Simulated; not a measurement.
Results of a calculation; reference values are marked as such.
Task: Coherent X-ray form factor from a spherical all-electron density. Level of theory: non-relativistic Kohn-Sham, Slater X-alpha with alpha = 0.971, spin-polarised, spherical densities, point nucleus (a radial shooting solver on a logarithmic mesh with Libxc functionals).

| sin(theta)/lambda (1/angstrom) | f0 (electrons) |
|---|---|
| 0.05 | 91.703 |
| 0.1 | 88.403 |
| 0.15 | 84.114 |
| 0.2 | 79.472 |
| 0.25 | 74.824 |
| 0.3 | 70.407 |
| 0.4 | 62.676 |
| 0.5 | 56.293 |
| 0.6 | 50.869 |
| 0.8 | 42.181 |
| 1 | 35.769 |
| 1.25 | 29.612 |
| 1.5 | 24.526 |
| 2 | 17.303 |

The species is in the configuration that NIST lists as its ground one. Which atom or ion scatters so?

Result: The plutonium ion Pu+, [Rn] 5f6 7s1. Extrapolating in s^2 from the first two rows gives f0(0) = 92.8, near the electron count 93; among species with that count, the fall with angle is slower the higher Z, and the table is that of Z = 94; from so few rows the species is fixed only to a neighbour or two.

Cost: the calculation behind this took 0.35 s (wall time) on one thread (processor not recorded).
